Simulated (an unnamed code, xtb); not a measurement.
# Ligand exchange: SnH3Br + CHCl2F → SnH3Cl + CHBrClF

Species: SnH3Br `[Br][SnH3]`, singlet; CHCl2F `FC(Cl)Cl`, singlet; SnH3Cl `[Cl][SnH3]`, singlet; CHBrClF (bromochlorofluoromethane) `FC(Cl)Br`, singlet. The partners trade Br for Cl: Sn–Br and C–Cl bonds give way to Sn–Cl and C–Br.

Shapes, held fixed at every level: PBE0-D4/def2-TZVP. Programs: unnamed code, xtb 6.7.1. The zero-point and thermal change to 298 K, harmonic and unscaled (PBE0-D4/def2-TZVP), is -0.6 kJ/mol.

Question: Estimate ΔH(298 K) of this reaction.

Answer: The highest level, CCSD(T)/def2-TZVPP, gives ΔH(298 K) = +10.8 kJ/mol; the levels span +10.8 to +34.2. The column of differences is taken from that level and isn't an error. No measured value is set beside it here. For atoms past krypton def2 sets carry core potentials with scalar relativity. Relativity is left out for Br. Outer-core shells of Br, Sn are correlated, in sets that cover them unevenly.

```json
{"level": "GFN2-xTB", "kind": "semi-empirical", "ΔH(298 K) (kJ/mol)": "+34.2", "less CCSD(T)/def2-TZVPP": "+23.4"}
{"level": "HF/def2-TZVPP", "kind": "Hartree–Fock", "ΔH(298 K) (kJ/mol)": "+18.3", "less CCSD(T)/def2-TZVPP": "+7.5"}
{"level": "B3LYP-D4/def2-TZVPP", "kind": "global hybrid", "ΔH(298 K) (kJ/mol)": "+11.1", "less CCSD(T)/def2-TZVPP": "+0.3"}
{"level": "BHLYP-D4/def2-TZVPP", "kind": "global hybrid", "ΔH(298 K) (kJ/mol)": "+14.5", "less CCSD(T)/def2-TZVPP": "+3.7"}
{"level": "B2PLYP/def2-TZVPP", "kind": "double hybrid", "ΔH(298 K) (kJ/mol)": "+11.7", "less CCSD(T)/def2-TZVPP": "+0.9"}
{"level": "CCSD(T)/def2-SVP", "kind": "coupled cluster or CI", "ΔH(298 K) (kJ/mol)": "+20.7", "less CCSD(T)/def2-TZVPP": "+9.9"}
{"level": "CCSD/def2-SVP", "kind": "coupled cluster or CI", "ΔH(298 K) (kJ/mol)": "+21.5", "less CCSD(T)/def2-TZVPP": "+10.7"}
{"level": "CCSD(T)/def2-TZVPP", "kind": "coupled cluster or CI", "ΔH(298 K) (kJ/mol)": "+10.8", "less CCSD(T)/def2-TZVPP": "0.0"}
```

Time and hardware: 38 timed runs behind this, on 1 to 2 threads of various AMD EPYC, Arm Neoverse and Intel Xeon processors (where recorded). Among them: BHLYP-D4/def2-TZVPP single point in the unnamed code (4 runs, 5 atoms), 1.1 to 2.5 s each on 2 threads; B3LYP-D4/def2-TZVPP single point in the unnamed code (4 runs, 5 atoms), 1.4 to 3.4 s each on 2 threads; PBE0-D4/def2-TZVP vibrational analysis in the unnamed code (4 runs, 5 atoms), 15 to 66 s each on 2 threads. Each time covers all that its run computed. Some hosts were shared, and the unnamed code was a development build.
